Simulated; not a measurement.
Neutral rutherfordium, configuration [Rn] 5f14 6d2 7s2. Method: scalar-relativistic Kohn-Sham, LDA (Slater exchange, Perdew-Wang correlation), spin-unpolarised, spherical densities, finite nucleus; Fermi nuclear charge, rms radius 5.95 fm (estimated from 0.836 A^(1/3) + 0.57 fm); computed with a radial shooting solver on a logarithmic mesh with Libxc functionals.

Radial electron density D(r) = 4 pi r^2 rho(r):

```
   r/bohr * D(r) (the largest magnitude, 212, reaches the edge; | marks zero)
0.0009117 |         *
  0.00107 |           *
 0.001256 |             *
 0.001473 |                *
 0.001729 |                   *
 0.002029 |                      *
 0.002362 |                         *
 0.002772 |                            *
 0.003253 |                                *
 0.003817 |                                   *
  0.00448 |                                     *
 0.005257 |                                       *
  0.00612 |                                        *
 0.007182 |                                        *
 0.008428 |                                       *
  0.00989 |                                     *
  0.01161 |                                   *
  0.01362 |                                  *
  0.01598 |                                   *
  0.01861 |                                     *
  0.02184 |                                          *
  0.02562 |                                               *
  0.03007 |                                                    *
  0.03529 |                                                      *
  0.04141 |                                                    *
  0.04821 |                                                *
  0.05657 |                                           *
  0.06639 |                                           *
  0.07791 |                                               *
  0.09143 |                                                    *
   0.1073 |                                                     *
   0.1249 |                                               *
   0.1466 |                                       *
    0.172 |                                   *
   0.2019 |                                     *
   0.2369 |                                        *
    0.278 |                                     *
   0.3236 |                            *
   0.3798 |                  *
   0.4457 |              *
    0.523 |              *
   0.6137 |              *
   0.7202 |            *
   0.8452 |         *
   0.9839 |      *
    1.155 |    *
    1.355 |   *
     1.59 | *
    1.866 |*
     2.19 |*
    2.549 |*
    2.992 *
    3.511 *
     4.12 *
    4.835 *
    5.673 *
    6.605 *
    7.751 *
    9.096 *
    10.67 *
```

D(r) has 5 maxima, at r = 0.00652, 0.0353, 0.101, 0.239, 0.549 bohr, and minima at 0.0141, 0.0623, 0.173, 0.479 bohr, inside which lie 1.80, 10.66, 30.29, 63.32 electrons.

Time and hardware: the run behind this took 0.21 s (wall time) on one thread (processor not recorded).
